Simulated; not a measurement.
Reaction (ligand exchange at a B–S bond): `CC1NB1S` + NH₃ → `CC1NB1N` + H₂S

Computed with an electronic-structure code on PBE0-D4/def2-TZVP structures; ΔE is electronic, products minus reactants. CCSD(T)/CBS is the MP2 limit (def2-TZVPP, def2-QZVPP) plus CCSD(T) − MP2 in def2-TZVPP, frozen cores. This one scheme is used for every species. DFT in def2-TZVPP. B3LYP here is the variant with VWN-RPA as its local correlation; programs differ in this. Each species was taken in one conformer, which may not be the lowest.

```
             level  ΔE (eV)
           PBE0-D4    -0.23
           ωB97X-V    -0.28
           ωB97M-V    -0.29
               PBE    -0.22
            r2SCAN    -0.24
             B3LYP    -0.32
SCS-MP2/def2-TZVPP    -0.24
     MP2/CBS(def2)    -0.19
```

What does CCSD(T)/CBS give? (Best estimate.)

Computed: -0.24 eV. The listed levels differ from it by 0.01, -0.04, -0.05, 0.02, 0.00, -0.08, 0.00, 0.05 eV.

Largest T1 diagnostic among the species: 0.013.

In def2-TZVPP, CCSD(T) changes the Hartree–Fock value by +0.16 eV (the triples alone add +0.04 eV) and MP2 changes it by +0.20 eV. The D4 term adds +0.03 eV with B3LYP and +0.02 eV with PBE0; it sums over pairs of atoms, weighted by their polarisabilities, and B3LYP, whose exchange is more repulsive, gets the larger term.

CCSD(T)/CBS has its own doubt, a few kJ/mol and more with outer-core shells, so smaller differences from it don't rank the levels.

Wall-clock times of runs on species here (3 to 12 atoms): B97M-V/def2-TZVPP single point (2 runs), 0.55 to 1.2 s each on 2 threads; CCSD(T)/def2-TZVPP single point (4 runs), 0.3 s to 4.8 min each on 2 to 4 threads. They ran on various AMD EPYC and Arm Neoverse processors (where recorded). Some hosts were shared, so the times are rough. The program was a development build.
